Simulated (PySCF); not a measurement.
## `O=C/C=C(C=O)/C=C\C=C\[O-]`, [C8H7O3]-, charge -1

Molfile (atoms numbered from 1):
```
C8H7O3
     RDKit          3D

 18 17  0  0  0  0  0  0  0  0999 V2000
    3.6763   -1.5848    4.2633 O   0  0  0  0  0  0  0  0  0  0  0  0
    2.7837   -1.6250    3.4194 C   0  0  0  0  0  0  0  0  0  0  0  0
    2.2346   -0.4678    2.7730 C   0  0  0  0  0  0  0  0  0  0  0  0
    1.2174   -0.4087    1.8229 C   0  0  0  0  0  0  0  0  0  0  0  0
    0.5244   -1.6550    1.3838 C   0  0  0  0  0  0  0  0  0  0  0  0
    1.0256   -2.7433    1.2228 O   0  0  0  0  0  0  0  0  0  0  0  0
    0.6968    0.8208    1.3475 C   0  0  0  0  0  0  0  0  0  0  0  0
   -0.1975    1.0515    0.2938 C   0  0  0  0  0  0  0  0  0  0  0  0
   -0.7014    0.2317   -0.7070 C   0  0  0  0  0  0  0  0  0  0  0  0
   -1.6621    0.7384   -1.6380 C   0  0  0  0  0  0  0  0  0  0  0  0
   -2.1872    0.1456   -2.5719 O   0  0  0  0  0  0  0  0  0  0  0  0
    2.3529   -2.6065    3.1102 H   0  0  0  0  0  0  0  0  0  0  0  0
    2.6596    0.4835    3.1160 H   0  0  0  0  0  0  0  0  0  0  0  0
   -0.5746   -1.5126    1.2304 H   0  0  0  0  0  0  0  0  0  0  0  0
    1.0675    1.7132    1.8635 H   0  0  0  0  0  0  0  0  0  0  0  0
   -0.5568    2.0906    0.2328 H   0  0  0  0  0  0  0  0  0  0  0  0
   -0.3576   -0.7944   -0.8652 H   0  0  0  0  0  0  0  0  0  0  0  0
   -1.9286    1.8209   -1.4442 H   0  0  0  0  0  0  0  0  0  0  0  0
  1  2  2  0
  2  3  1  0
  3  4  2  0
  4  5  1  0
  5  6  2  0
  4  7  1  0
  7  8  2  0
  8  9  1  0
  9 10  2  0
 10 11  1  0
  2 12  1  0
  3 13  1  0
  5 14  1  0
  7 15  1  0
  8 16  1  0
  9 17  1  0
 10 18  1  0
M  CHG  1  11  -1
M  END
```

Computed, not measured: PySCF 2.14.0, quadratic response CAM-B3LYP/aug-cc-pVDZ first hyperpolarisability, Taylor convention, gas phase. Geometry: PBE0-D3(BJ)/def2-SVP.

For a gas-phase anion, states above the detachment energy (about 2.7 eV, taken as minus the energy of the highest occupied orbital) lie in the continuum and depend on the basis.

Question: Give the tensor of the second harmonic β(−2ω;ω,ω) at 1907 nm in the axes of these coordinates.

Answer: In au, Taylor convention; rows are the first index (the induced dipole):
|  | xx | yy | zz | xy | xz | yz |
| --- | --- | --- | --- | --- | --- | --- |
| x | +160.9 | -596.3 | +38.4 | +400.9 | +47.9 | +562.1 |
| y | +258.9 | +304.1 | +399.8 | -508.7 | +405.0 | -652.6 |
| z | +72.3 | -743.6 | -0.9 | +550.1 | +49.9 | +568.0 |

Norm of βᵢ = ⅓ Σⱼ (βᵢⱼⱼ + βⱼᵢⱼ + βⱼⱼᵢ): 1368.0 au, hyper-Rayleigh value 788.6 au.

The PySCF run behind this (18 atoms in its input) took 87 s of wall time on one thread of AMD EPYC 9R14, with a peak memory of 1.5 GiB. The host was shared, so the time is rough.
